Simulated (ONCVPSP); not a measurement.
# francium (Fr): ONCV pseudisation with PBE, scalar-relativistic reference atom.

* Element: Fr (Z = 87)
* Generator: ONCVPSP 4.0.1
* Type: optimised norm-conserving Vanderbilt (ONCV)
* Functional: PBE
* Relativity: scalar-relativistic
* Frozen core: [Xe] 4f14 5d10
* Valence charge: 9
* Reference configuration: 6s2 6p6 6d1
* Partial waves: 6s: rc 1.70 bohr, ncon 4, nbas 7, qcut 4.9 1/bohr, 2 projectors, debl 3 Ha; 6p: rc 3.55 bohr, ncon 4, nbas 9, qcut 3.3 1/bohr, 2 projectors, debl 2 Ha; 6d: rc 4.00 bohr, ncon 4, nbas 7, qcut 2.2 1/bohr, 2 projectors, debl 2 Ha
* Local potential: polynomial inside 1.35 bohr (lpopt 5, dvloc0 0 Ha)
* Core correction: Teter function, fcfact 2.75, rcfact 1.45

All-electron outer shells of the reference configuration (PBE, scalar-relativistic, ld1.x):

| shell | level (eV) | outermost node (bohr) | outermost maximum (bohr) |
| --- | --- | --- | --- |
| 6s | -29.06 | 0.88 | 1.58 |
| 6p | -12.81 | 1.01 | 1.93 |
| 6d | -0.61 | 1.29 | 4.14 |

Question: Does this generation succeed?

Answer: No. ONCVPSP 4.0.1 stopped with "ERROR pspot: first pseudo wave function has node, program will stop": the optimised pseudo-wave of the first projector has a node, so the radial equation cannot be inverted for a potential. It happened in the s channel.

The ONCVPSP run behind this lasted 0.31 s of wall time on one thread (processor not recorded).
